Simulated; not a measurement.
Mg8S8 (started as a model of: (MgS)8 cage of four- and six-membered rings) was relaxed with r2SCAN-D4 (def2-SVP) in these states: charge +1 doublet, neutral singlet. The geometries follow in no particular order.

A:

```xyz
16

Mg    2.1022    1.8344    1.8245
S     0.2784    1.4893    3.3444
Mg    0.8421   -0.9150    3.0930
S     2.9782   -0.4724    2.0947
Mg    2.3940   -0.4250   -0.2903
S     2.1213    1.9855   -0.5597
Mg   -0.1074    2.0834   -1.4025
S    -2.1834    1.9044   -0.1172
Mg   -1.4800    0.7104    1.8169
S    -1.1918   -1.6953    2.1121
Mg   -0.8184   -2.3725   -0.1437
S     1.2652   -2.1911   -1.4163
S    -0.8711    1.0016   -3.4416
Mg   -2.6918    0.3650   -1.8958
S    -2.3737   -2.0148   -1.9780
Mg   -0.2637   -1.2879   -3.0406
```

B:

```tsv
atom	x (Å)	y (Å)	z (Å)
Mg1	0.115	-0.983	3.098
S2	2.466	-0.942	2.634
Mg3	1.766	1.402	2.344
S4	-0.369	1.409	3.432
Mg5	-1.732	0.848	1.517
S6	-1.752	-1.600	1.707
Mg7	-0.991	-2.196	-0.472
S8	1.332	-2.276	-1.263
Mg9	2.337	-0.713	0.231
S10	2.352	1.734	0.032
Mg11	0.386	2.062	-1.277
S12	-1.933	2.142	-0.476
S13	-2.127	-1.701	-2.547
Mg14	0.212	-1.110	-3.049
S15	0.031	1.233	-3.519
Mg16	-2.092	0.691	-2.392
```

Task: Judge from the bond lengths which geometry belongs to which state (an estimate).

Result: A is the charge +1 doublet (Mg1–Mg3 3.280 Å, Mg14–Mg16 3.152 Å, Mg11–Mg16 3.143 Å); B is the neutral singlet (Mg1–Mg3 2.997 Å, Mg14–Mg16 2.997 Å, Mg11–Mg16 3.044 Å).

At r2SCAN-D4/def2-SVP the gap within one spin of the relaxed charge 1 doublet nearly closes, so an electron or hole may be smeared out by delocalisation error.

Run times: of two timed runs behind this (r2SCAN-D4/def2-SVP relaxation; inputs of 16 atoms), the shorter took 2.7 min of wall time and the longer 12 min, on 4 threads of Intel Xeon at 2.5 GHz. Launch command: `dft run in.yaml --threads 4 --pin off --events-out ev --progress --plain --max-ram 6963MiB`. The hosts were shared with other jobs. The program was a development build.
